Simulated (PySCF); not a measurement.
**TDDFT excited states: C5H11FO**

Compound: C₅H₁₁FO.
InChI=1S/C5H11FO/c1-5(6)3-4-7-2/h5H,3-4H2,1-2H3/t5-/m1/s1

Theory: TDDFT B3LYP/def2-SVPD, vertical, gas phase, core orbitals frozen in the response in PySCF 2.14.0, density-fitted response routines. One conformer (not necessarily the lowest) at the GFN2-xTB geometry, without solvent, vibrations or thermal averaging. Torsions of this conformer, `[CH3:1][O:2][CH2:3][CH2:4][C@@H:5]([CH3:6])[F:7]`: C1–O2–C3–C4 176°, O2–C3–C4–C5 -69°, C3–C4–C5–C6 173°.

**Question.** What does the calculation give for the low-lying excited states?

**Answer.** 

```tsv
state	λ (nm)	E (eV)	f	main configurations (H = HOMO, L = LUMO)
S1	182.3	6.80	0.023	H→L (93%)
S2	168.8	7.34	0.0088	H→L+1 (86%)
S3	164.5	7.54	0.013	H→L+2 (91%)
S4	157.5	7.87	0.0048	H→L+3 (88%)
S5	154.6	8.02	0.028	H→L+4 (91%)
S6	148.4	8.36	0.0030	H-1→L (92%)
S7	146.4	8.47	0.0062	H→L+5 (86%)
S8	145.1	8.54	0.0045	H→L+6 (59%), H→L+7 (19%)
```

Triplets (Tamm–Dancoff): T1 6.66 eV, H→L (89%); T2 7.29 eV, H→L+1 (80%); T3 7.44 eV, H→L+2 (80%).

The lowest singlet lies at 6.80 eV (182 nm, vacuum ultraviolet) and is weak; its leading configuration is HOMO→LUMO (93%). The strongest level in the table is S5 at 8.02 eV (155 nm, f = 0.028). Löwdin shares by element: HOMO oxygen 59%, carbon 19% or more, hydrogen 5% or more (atoms not listed hold the other 17%); LUMO carbon 32% or more, hydrogen 14% or more (atoms not listed hold the other 54%). The listed states span 1.74 eV, and the widest gap between neighbours is 0.54 eV (S1 to S2). Weighted by f, the mean energy of these states is 7.64 eV. Orbital energies (eV): HOMO-3 -9.20, HOMO-2 -8.99, HOMO-1 -8.72, HOMO -7.30, LUMO 0.49, LUMO+1 0.77, LUMO+2 1.10. Only the lowest 8 singlets were computed, as vertical energies without vibronic structure.

Without π bonds the low states are Rydberg-like; a valence basis with one diffuse set may place them up to an eV too high.

Time and hardware: the TDDFT B3LYP/def2-SVPD run behind this (18 atoms in its input) took 89 s of wall time on one thread of Arm Neoverse N1, with a peak memory of 0.88 GiB. The host was shared, so the time is rough.
